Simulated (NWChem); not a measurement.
Species: Ga$_{2}$Cl$_{2}$F$_{4}$; SMILES of its parts [F][Ga]([F])[Cl].[F][Ga]([F])[Cl]

```xyz
8

Ga     0.0000    -1.6115    -0.0047
Ga     0.0000     1.6115    -0.0047
Cl     1.6644    -0.0001    -0.0013
F     -0.0010    -2.4426     1.5159
F      0.0005    -2.4356    -1.5291
Cl    -1.6644     0.0001    -0.0013
F      0.0010     2.4426     1.5159
F     -0.0005     2.4356    -1.5291
```
Atoms are numbered in this order, from 1.

All runs: NWChem. Geometry: optimised at PBE0/def2-SVP. B3LYP is NWChem's, with the RPA form of VWN correlation. Field at 589 nm.

**Question.** What does the run give for B3LYP/def2-SVP? Quantities: isotropic polarisability (bohr³); anisotropy (bohr³).

**Answer.** 
| Quantity | Result |
|---|---|
| isotropic polarisability (bohr³) | 60.0 |
| anisotropy (bohr³) | 18.0 |
